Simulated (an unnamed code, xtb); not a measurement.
# Isomers of C5H9F3 in order of energy

9 gas-phase structures of C5H9F3, from a drawn sample of its isomers (lower ones may exist). Each was relaxed with GFN2-xTB; where two conformers were screened, the lower at r2SCAN-D4/def2-SVP is listed:

A. `C[C@H](F)CC(C)(F)F`, a singlet
B. `CC(C)(CF)C(F)F`, a singlet
C. `CCCCC(F)(F)F`, a singlet
D. `FCCCCC(F)F`, a singlet
E. `CC(C)CC(F)(F)F`, a singlet
F. `CC(F)(F)CCCF`, a singlet
G. `C[C@H](CF)CC(F)F`, a singlet
H. `CC(C)(F)CC(F)F`, a singlet
I. `CC(C)(C)C(F)(F)F`, a singlet

Q: Make a reasoned guess at their ranking by r2SCAN-D4/def2-SVP single-point energy.

A: Calculated order at r2SCAN-D4/def2-SVP: I (0.0), E (3.7), C (4.2), A (10.7), H (14.1), F (15.1), B (18.4), G (21.7), D (22.6) kcal/mol. Less than 1 kcal/mol parts E and C; H and F; G and D, so the order within those pairs means little.

Energies above the lowest of each column, in kcal/mol; the last columns are at PBE-D3(BJ)/def2-SVP geometries and were run for some of them only (a dash: not run or not comparable):

```json
{"structure": "I", "GFN2-xTB": "0.0", "HF/STO-3G": "0.0", "r2SCAN-D4/def2-SVP": "0.0", "PBE-D3(BJ)/def2-SVP": "0.0", "CCSD(T)/def2-SVP + ΔMP2/def2-TZVPP": "0.0"}
{"structure": "E", "GFN2-xTB": "3.4", "HF/STO-3G": "1.6", "r2SCAN-D4/def2-SVP": "3.7", "PBE-D3(BJ)/def2-SVP": "2.2", "CCSD(T)/def2-SVP + ΔMP2/def2-TZVPP": "3.4"}
{"structure": "C", "GFN2-xTB": "4.3", "HF/STO-3G": "0.7", "r2SCAN-D4/def2-SVP": "4.2", "PBE-D3(BJ)/def2-SVP": "2.6", "CCSD(T)/def2-SVP + ΔMP2/def2-TZVPP": "3.8"}
{"structure": "A", "GFN2-xTB": "5.1", "HF/STO-3G": "11.3", "r2SCAN-D4/def2-SVP": "10.7", "PBE-D3(BJ)/def2-SVP": "9.4", "CCSD(T)/def2-SVP + ΔMP2/def2-TZVPP": "8.5"}
{"structure": "H", "GFN2-xTB": "6.8", "HF/STO-3G": "14.1", "r2SCAN-D4/def2-SVP": "14.1", "PBE-D3(BJ)/def2-SVP": "12.8", "CCSD(T)/def2-SVP + ΔMP2/def2-TZVPP": "–"}
{"structure": "F", "GFN2-xTB": "7.1", "HF/STO-3G": "13.0", "r2SCAN-D4/def2-SVP": "15.1", "PBE-D3(BJ)/def2-SVP": "13.7", "CCSD(T)/def2-SVP + ΔMP2/def2-TZVPP": "–"}
{"structure": "B", "GFN2-xTB": "8.6", "HF/STO-3G": "17.3", "r2SCAN-D4/def2-SVP": "18.4", "PBE-D3(BJ)/def2-SVP": "–", "CCSD(T)/def2-SVP + ΔMP2/def2-TZVPP": "–"}
{"structure": "G", "GFN2-xTB": "10.9", "HF/STO-3G": "19.1", "r2SCAN-D4/def2-SVP": "21.7", "PBE-D3(BJ)/def2-SVP": "–", "CCSD(T)/def2-SVP + ΔMP2/def2-TZVPP": "–"}
{"structure": "D", "GFN2-xTB": "11.5", "HF/STO-3G": "19.4", "r2SCAN-D4/def2-SVP": "22.6", "PBE-D3(BJ)/def2-SVP": "–", "CCSD(T)/def2-SVP + ΔMP2/def2-TZVPP": "–"}
```

Every level run on I puts it lowest or level with the lowest. Flexible structures stand in one conformer each, not always the lowest. Frequencies (GFN2-xTB) were run for A, C, E, I alone. The ΔMP2 step shifts differences by up to 3.1 kcal/mol, which makes them less sure. ΔMP2 is the change of the MP2 energy from the smaller to the larger basis.

Over these structures GFN2-xTB departs from r2SCAN-D4/def2-SVP by 3.9 kcal/mol on average once a common shift is removed. The r2SCAN-D4/def2-SVP energy: about 2.4 s on a shared host (unnamed code).

Hardware for the timed runs behind this: 4 threads of Arm Neoverse V1. The machines were shared with other jobs. The unnamed code was a development build.
